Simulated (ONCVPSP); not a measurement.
Before and after: ONCV potential for berkelium

| Quantity | Value |
| --- | --- |
| Element | Bk |
| Generator | ONCVPSP 4.0.1 |
| Type | optimised norm-conserving Vanderbilt (ONCV) |
| Functional | PBEsol |
| Relativity | scalar-relativistic |
| Frozen core | [Xe] 4f14 5d10 |
| Valence charge | 19 |
| Reference configuration | 5f9 6s2 6p6 6d0.5 7s1.5 |
| Partial waves | 6s+7s: rc 2.25 bohr, ncon 4, nbas 7, qcut 4.7 1/bohr, 2 projectors; 6p: rc 2.35 bohr, ncon 4, nbas 7, qcut 7.1 1/bohr, 2 projectors, debl 1.1 Ha; 6d: rc 4.00 bohr, ncon 4, nbas 9, qcut 4.4 1/bohr, 1 projector; 5f: rc 1.05 bohr, ncon 4, nbas 7, qcut 11.3 1/bohr, local |
| Local potential | the f channel |
| Core correction | Teter function fitted to the true core (icmod 2), fcfact 0.5 |

All-electron outer shells of the reference configuration (PBEsol, scalar-relativistic, ld1.x):

| shell | level (eV) | outermost node (bohr) | outermost maximum (bohr) |
| --- | --- | --- | --- |
| 5d | -121.18 | 0.39 | 0.71 |
| 6s | -54.35 | 0.70 | 1.21 |
| 6p | -23.62 | 0.80 | 1.47 |
| 7s | -3.93 | 1.59 | 3.32 |
| 5f | -3.44 | 0.39 | 0.89 |
| 6d | -0.87 | 0.96 | 2.43 |

Change: p: qcut 5.5.

Cutoffs: the cutoffs (Ha) at which the residual kinetic energy of the hardest occupied pseudo-wave falls to 1 and 0.1 mHa per electron; they do not see the model core or the augmentation charge, which bear on the density cutoff. Errors are all-electron minus pseudo energies relative to the spin-unpolarised reference configuration.

Problem. How do hardness, ghosts and transferability respond?

Solution. The potential gets neither clearly harder nor softer (100 Ha and 176 Ha → 100 Ha and 176 Ha); both files keep a bound ghost (d, p, s); the errors of the 3 common tests hardly move.

| quantity | base | changed |
| --- | --- | --- |
| cutoff, loose | 100 Ha | 100 Ha |
| cutoff, tight | 176 Ha | 176 Ha |
| loose cutoff by channel | s 8.6 Ha, p 14 Ha, d 4.9 Ha, f 100 Ha | s 8.6 Ha, p 9.0 Ha, d 4.9 Ha, f 100 Ha |
| bound ghosts | s, p, d | s, p, d |
| GHOST(+) flags under 300 eV | none | none |
| tests with a reliable result | 3 of 4 | 3 of 4 |
| error for 5f9 6s2 6p6 6d0 7s2, meV [ΔE -1.53 eV] | +1.1 | +1.0 |
| error for 5f9 6s2 6p6 6d0 7s1, meV [ΔE 5.02 eV] | -3.1 | -3.3 |
| error for 5f9 6s2 6p6 6d0 7s1.5, meV [ΔE 1.09 eV] | -0.7 | -0.7 |
| s: phases at 2.28 bohr within 0.05 rad from the reference energy up to (Ha; the scan ends near 5) | 3.6 | 3.6 |
| p: phases at 2.39 bohr within 0.05 rad from the reference energy up to (Ha; the scan ends near 5) | to the end of the scan | to the end of the scan |
| d: phases at 4.07 bohr within 0.05 rad from the reference energy up to (Ha; the scan ends near 5) | 0.5 | 0.5 |
| f: phases at 1.07 bohr within 0.05 rad from the reference energy up to (Ha; the scan ends near 5) | to the end of the scan | to the end of the scan |
| rms error of d²Exc/dni dnj with the model core, mHa | 1.07 | 1.09 |

 A true bound ghost makes a file unfit for plane-wave use even where its test errors are small: the radial tests pick states by their node count and pass the ghost by.

Run times: of two timed runs behind this, the shorter needed 5 s of wall time and the longer 5.1 s, on one thread (processor not recorded).
